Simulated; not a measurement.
AlBH6InPSi. Total charge 0; spin multiplicity 1. In takes the def2 core potential. The bonds changed during the relaxation, so this is another structure than the one it started from.

Cartesian coordinates in Å:
```
Al 1.0049 -1.2171 0.3538
Si 0.6080 1.3320 -0.6803
B -0.7308 0.0075 -0.4774
P -1.2065 -0.7200 1.2330
In -1.9628 1.9379 0.9780
H 1.2351 -2.5479 -0.4721
H 2.0428 -0.5963 1.3809
H 1.0279 1.8208 -2.0138
H -1.2071 -0.3567 -1.5116
H -2.1423 -1.6872 0.7925
H 1.3308 2.0270 0.4171
```

**Question.** List the harmonic frequencies (cm⁻¹, unscaled) at PBE0-D4/def2-TZVP. (Estimate.)

**Answer.** The program gave: 64, 107, 156, 160, 189, 283, 354, 373, 389, 420, 464, 481, 519, 596, 627, 722, 740, 749, 765, 918, 972, 1910, 1930, 2222, 2257, 2423, 2622.

**Question.** Is this a minimum?

**Answer.** Yes, all 27 modes are real.

**Question.** Give the ideal-gas thermochemistry at 298.15 K and 1 bar (rigid rotor, harmonic oscillator; point group C1, symmetry number 1).

**Answer.** Zero-point energy 140.0 kJ/mol; H(298) − E = 167.3 kJ/mol; entropy 404.9 J/(mol·K), of which translation 176.0, rotation 124.9, vibration 104.1; G(298) − E = 46.5 kJ/mol. Modes under 100 cm⁻¹ are hindered rotations or soft bends, so the harmonic entropy is rough.

**Question.** And at 400, 500, 600, 800 and 1000 K?

**Answer.** 
```csv
T (K),H − E (kJ/mol),S (J/mol/K),G − E (kJ/mol)
400,183.3,451.2,2.9
500,200.9,490.3,-44.2
600,219.7,524.6,-95.0
800,260.2,582.7,-205.9
1000,303.6,631.0,-327.4
```

Wall-clock times of runs on this molecule (11 atoms): PBE0-D4/def2-TZVP relaxation, 41 s; PBE0-D4/def2-TZVP vibrational analysis, 4 min. They ran on 4 threads of AMD EPYC 7B13. The hosts were shared, and the program was a development build.
